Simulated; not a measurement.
`[CH3][Zn][Te][GeH2][F]` and `[CH3][Zn][Te]C` differ in one atom or group.

PBE0-D4/def2-TZVP geometries, multiplicity 1. Each molecule was computed in one conformer, which needn't be the lowest.

Elements past krypton have def2 core potentials. Scalar relativity is left out up to krypton.

| property | `[CH3][Zn][Te][GeH2][F]` |
| --- | --- |
| HOMO–LUMO gap (B3LYP/def2-TZVPP) / eV | 4.98 |
| HOMO–LUMO gap (ωB97M-V/def2-TZVPP) / eV | 9.15 |
| size of the dipole moment (PBE/def2-TZVPP) / D | 0.60 |
| HOMO–LUMO gap (PBE0/def2-TZVPP) / eV | 5.44 |
| HOMO–LUMO gap (PBE/def2-TZVPP) / eV | 3.65 |
| LUMO energy (PBE/def2-TZVPP) / eV | -1.86 |

(1) Give the same properties after the change, and the shifts. (Estimate.)

Answers

(1) The calculation gave: 
```json
{"property": "HOMO–LUMO gap (B3LYP/def2-TZVPP) / eV", "`[CH3][Zn][Te]C`": "4.46", "shift": "-0.52"}
{"property": "HOMO–LUMO gap (ωB97M-V/def2-TZVPP) / eV", "`[CH3][Zn][Te]C`": "8.48", "shift": "-0.67"}
{"property": "size of the dipole moment (PBE/def2-TZVPP) / D", "`[CH3][Zn][Te]C`": "1.37", "shift": "0.77"}
{"property": "HOMO–LUMO gap (PBE0/def2-TZVPP) / eV", "`[CH3][Zn][Te]C`": "4.90", "shift": "-0.54"}
{"property": "HOMO–LUMO gap (PBE/def2-TZVPP) / eV", "`[CH3][Zn][Te]C`": "3.17", "shift": "-0.48"}
{"property": "LUMO energy (PBE/def2-TZVPP) / eV", "`[CH3][Zn][Te]C`": "-1.78", "shift": "0.08"}
```

With PBE0 the HOMO rises by 0.59 eV and the LUMO rises by 0.06 eV, so the gap narrows by about 0.53 eV. PBE moves the HOMO by 0.56 eV and ωB97M-V by 0.58 eV. Dipoles are sizes alone; their direction can turn.

B3LYP here is the variant with VWN-RPA as its local correlation; programs differ in this.

Spin–orbit coupling is left out; it splits and shifts lone-pair levels of the heavy atoms by tenths of an eV.

Positive LUMOs are unbound, so they and the gaps depend on the basis.

Wall times of runs on species here (10 atoms): PBE0-D4/def2-TZVPP single point (2 runs), 1.9 to 2.7 s each on 2 to 4 threads, plus one NVIDIA H100 GPU for one of the runs; PBE0-D4/def2-TZVP vibrational analysis (2 runs), 82 s to 2.1 min each on 2 to 4 threads, plus one NVIDIA H100 GPU for one of the runs. They ran on AMD EPYC 7R13 or Intel Xeon Platinum 8488C. The hosts and some GPUs were shared with other jobs. The program was a development build.
